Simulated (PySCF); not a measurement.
Which method gave which barrier?

Saddle point of CH₄BFO, singlet (CH₄BFO ([CH3][B]([OH])[F]) → CH₃BO ([CH3][B][O]) + HF; bonds formed: F2–H4; bonds broken: B1–F2, O3–H4), PBE0-D4/def2-TZVP structure:

B1  (-0.422, 0.040, -0.368)
F2  (0.605, -0.858, -1.507)
O3  (-1.358, 0.117, -1.208)
H4  (-0.397, -0.556, -1.849)
C5  (0.261, 0.274, 0.983)
H6  (-0.392, 0.837, 1.651)
H7  (1.193, 0.827, 0.847)
H8  (0.510, -0.681, 1.452)
(Å)

Computed with PySCF 2.14 with density fitting (its default auxiliary sets; JK sets also for MP2 and CCSD(T)) (basis: def2-TZVPP, with def2-QZVPP for the basis limit); correlated methods freeze the cores. Extrapolation: Hartree–Fock as exp(−7.88 √X), correlation as X^−2.97. Four methods, as single points on the PBE0-D4 structures, gave these electronic barriers from the start structure: 2.158, 2.414, 2.685, 3.062 eV.

(1) The methods were, in alphabetical order, BHLYP-D4, HF, PBE-D4, PBE0-D4. Which gave which? (Judge from chemistry; the calculation decides.)

No T1 diagnostic of these runs exceeds 0.016.

Results:

(1) Computed: PBE-D4 2.158; PBE0-D4 2.414; BHLYP-D4 2.685; HF 3.062 eV. For comparison, CCSD(T) at an estimated basis limit (MP2 extrapolated from triple and quadruple zeta, plus CCSD(T) − MP2 in triple zeta) gives 2.474 eV.

Labels in which every atom is bracketed show which atoms are joined, not bond orders.

For scale, one of the runs: CCSD(T)/def2-TZVPP, 180 basis functions, launched by `OMP_NUM_THREADS=4 python run.py`. Time: 4 min of wall clock on 4 CPU threads of an Arm Neoverse V2; the host was shared. Peak host memory: 2 GiB.
